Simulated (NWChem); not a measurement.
|  | SMILES | formula | geometry optimised at |
|---|---|---|---|
| A | C[C@H]1CCO1 | C4H8O | B3LYP/6-31G* (spherical d) |
| B | O1[SiH2][SiH2][SiH2][SiH2]1 | Si4H8O | PBE0/def2-SVP |
| C | [SiH3][Si@@H]1O[SiH2][SiH2]1 | Si4H8O | PBE0/def2-SVP |
| D | CC1(O)CC1 | C4H8O | B3LYP/6-31G* (spherical d) |

Task: Rank by dipole moment, lowest first, as NWChem gives it at B3LYP/def2-TZVP. Flexible species stand in one conformer each, which need not be the lowest.

Result: B (0.63 D), C (1.06 D), D (1.53 D), A (1.85 D)
